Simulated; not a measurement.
Stepwise reaction of `CO[SiH](Cl)Cl` with hydrogen, as a gas-phase model of exchange steps in deposition or etching. ΔE in kJ/mol; ΔG adds harmonic PBE0-D4 terms to CCSD(T)/CBS, at 1 bar.

Program: an electronic-structure code. Geometries: PBE0-D4/def2-TZVP. ΔE: electronic, gas phase. CBS: MP2 limit from def2 TZ/QZ plus the TZ coupled-cluster correction, frozen cores. This one scheme is used for every species. DFT in def2-TZVPP. B3LYP here is the variant with VWN-RPA as its local correlation; programs differ in this. Each species was taken in one conformer, which may not be the lowest.

| step | reaction | PBE-D4 | B3LYP-D4 | ωB97M-V | CCSD(T)/CBS | ΔG(600 K) |
| --- | --- | --- | --- | --- | --- | --- |
| 1 | `CO[SiH](Cl)Cl` + H₂ → `CO[SiH2]Cl` + HCl | 90.2 | 88.5 | 90.5 | 88.9 | 80.0 |
| 2 | `CO[SiH2]Cl` + H₂ → `CO[SiH3]` + HCl | 93.7 | 92.5 | 94.6 | 94.0 | 84.2 |

Question: By hand: ΔE of the 2 steps together at CCSD(T)/CBS.

Answer: (88.9) + (94.0) = 182.9 kJ/mol, or 91.5 kJ/mol a step.

In ΔE each step is higher than the one before. All are uphill at CCSD(T)/CBS. ΔG lies between 80.0 and 84.2 kJ/mol a step. PBE-D4 differs from CCSD(T)/CBS by -0.3 to 1.3 kJ/mol a step. Isolated molecules leave out the surface, adducts and barriers. Largest T1 diagnostic: 0.011.

Wall times of runs on species here (2 to 9 atoms): PBE-D4/def2-TZVPP single point (5 runs), 0.1 to 2.8 s each; PBE0-D4/def2-TZVP vibrational analysis (5 runs), 0.15 s to 2.3 min each. They ran on 2 to 4 threads of Arm Neoverse V1 (where recorded). Some hosts were shared, and the program was a development build.
